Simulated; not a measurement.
The same hydrolysis along the group F, Cl, Br.

Calculated with an electronic-structure code (gas phase, PBE0-D4/def2-TZVP geometries, no zero-point term in ΔE). CCSD(T)/CBS adds triple-zeta CCSD(T) − MP2 to the extrapolated MP2 energy (def2 sets, frozen cores). This one scheme is used for every species. Functionals use def2-TZVPP. For Br outer-core shells are correlated without core-valence functions, which leaves a few kJ/mol of doubt a bond. Scalar relativity is left out up to krypton. Each species was taken in one conformer, which may not be the lowest.

```json
{"reaction": "`NCBF` + H₂O → `OCBF` + NH₃", "CCSD(T)/CBS(def2) (eV)": "0.19"}
{"reaction": "`NCBCl` + H₂O → `OCBCl` + NH₃", "CCSD(T)/CBS(def2) (eV)": "0.17"}
{"reaction": "`NCBBr` + H₂O → `OCBBr` + NH₃", "CCSD(T)/CBS(def2) (eV)": "?"}
```

(1) Fill in the missing values. (Estimate.)

Largest T1 diagnostic: 0.012, for `OCBF`.

Answers

(1) Computed: `NCBBr` + H₂O → `OCBBr` + NH₃: +0.17 eV.

Wall times of runs on species here: PBE0-D4/def2-TZVP vibrational analysis (6 runs), 0.8 s to 2.4 min each. They ran on 2 threads of various AMD EPYC and Arm Neoverse processors (where recorded). Some shared hosts; development build.
